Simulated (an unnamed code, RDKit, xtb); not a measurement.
System: dibromo(dichloro)methane, CBr2Cl2 (charge 0, singlet). SMILES: BrC(Cl)(Br)Cl

Atoms: Cl1, C2, Cl3, Br4, Br5. Bonds: Cl1-C2, C2-Cl3, C2-Br4, C2-Br5.

Optimised bond lengths (Å) and angles (degrees) at several levels: UFF with RDKit; GFN2-xTB with xtb; SVWN5/def2-TZVP with the unnamed code.

```tsv
coordinate	UFF	GFN2-xTB	SVWN5/def2-TZVP
Cl1-C2	1.778	1.770	1.747
C2-Cl3	1.778	1.770	1.747
C2-Br4	1.933	1.952	1.936
Cl1-C2-Cl3	109.5	110.0	110.1
Cl1-C2-Br4	109.5	109.8	109.5
Br4-C2-Br5	109.5	107.4	108.9
```
